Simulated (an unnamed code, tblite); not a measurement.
Cost and result up the ladder for diborane 1,1-di Me (C2H10B2) (14 atoms). Total charge 0; singlet. Geometry: PBE0-D4/def2-SVP.

```xyz
14

B    -0.008    0.060   -0.019
C     1.253    1.010   -0.129
C    -1.458    0.579   -0.379
H     0.239   -1.121   -0.672
B     0.211   -1.633    0.522
H     1.319   -2.022    0.794
H    -0.754   -2.351    0.605
H    -0.022   -0.554    1.207
H     1.120    1.890    0.522
H     1.344    1.402   -1.156
H     2.204    0.528    0.138
H    -1.485    0.933   -1.424
H    -1.714    1.453    0.244
H    -2.250   -0.173   -0.254
```

The unnamed code on 4 threads of Arm Neoverse V2 on a shared host; xTB runs through tblite on one thread. Times are rough, summed over both states, and most runs start from the orbitals of an earlier one. PBE0-D4/def2-TZVP serves as the yardstick here, not as an exact answer. The other state is a triplet.

The xTB rows come from tblite.

xTB has no spin-polarisation term.

```tsv
level	functions	vertical triplet (eV)	difference from PBE0-D4/def2-TZVP (eV)
GFN2-xTB	26	5.98	-0.53
PBE-D4/def2-TZVP (with forces)	184	5.96	-0.54
r2SCAN-D4/def2-TZVP	184	6.18	-0.33
GFN1-xTB	36	6.64	0.13
PBE0-D4/def2-TZVP	184	6.51	0.00
```

(1) Estimate how long each takes.

Answers

(1) PBE-D4/def2-TZVP (with forces) 3.2 s; PBE0-D4/def2-TZVP 3.8 s; r2SCAN-D4/def2-TZVP 6 s. On shared hardware such times vary by a factor of up to 3.

Cost (inputs of 14 atoms), on Arm Neoverse V2: r2SCAN-D4/def2-TZVP single point in the unnamed code (2 runs), 2 to 4 s each on 4 threads. Each time covers all that its run computed. The machines were shared, so the times are rough. The unnamed code was a development build.
